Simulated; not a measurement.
Reaction: SeO2 (selenium dioxide, SMILES O=[Se]=O) → SeO2+ (parent SMILES O=[Se]=O, doublet) + e-
Each species at its own B3LYP-D3(BJ)/def2-TZVP minimum.

Quantity: adiabatic ionisation energy (electronic), in eV. Radicals and triplets start from unrestricted determinants; spin-orbit coupling is neglected. Cores are frozen in correlated methods (noble-gas shells, and filled d and f shells in the p block). No relativity. CBS(X,Y): correlation extrapolated as X^-3, Hartree-Fock from the larger set (Q,5: extrapolated as (X+1)exp(-9√X)). A bracket is a step between two methods taken in the basis named. The T1 diagnostic of O2Se (O=[Se]=O, singlet) reaches 0.030 in the sets run. The restricted determinant of O2Se (O=[Se]=O, singlet) is unstable towards broken spin symmetry in at least one set run. The determinant of O2Se+ (parent SMILES O=[Se]=O, doublet) is a saddle point of the SCF energy; a lower one exists, which strains HF and MP2. The spin of O2Se+ (parent SMILES O=[Se]=O, doublet) was assumed. The determinant used is not the lowest in SCF energy, but its CCSD(T)/cc-pVTZ energy lies below that of the lowest determinant found. The cation's minimum has two unequal Se-O bonds (Cs).

CCSD(T)/CBS(cc-pVQZ,cc-pV5Z) + [CCSDT(Q) - CCSD(T)]/cc-pVTZ gives 11.83 eV.

Task: How far off this value is PBE/def2-TZVPD, in which direction, and how far these levels: r2SCAN/def2-TZVPD, B3LYP/def2-TZVPD, PBE0/def2-TZVPD, CCSD(T)/CBS(cc-pVQZ,cc-pV5Z)?

Result: PBE gives 11.58 eV, 0.25 eV below it. Differences of the others: r2SCAN/def2-TZVPD -0.26; B3LYP/def2-TZVPD -0.16; PBE0/def2-TZVPD -0.23; CCSD(T)/CBS(cc-pVQZ,cc-pV5Z) 0.06 eV.
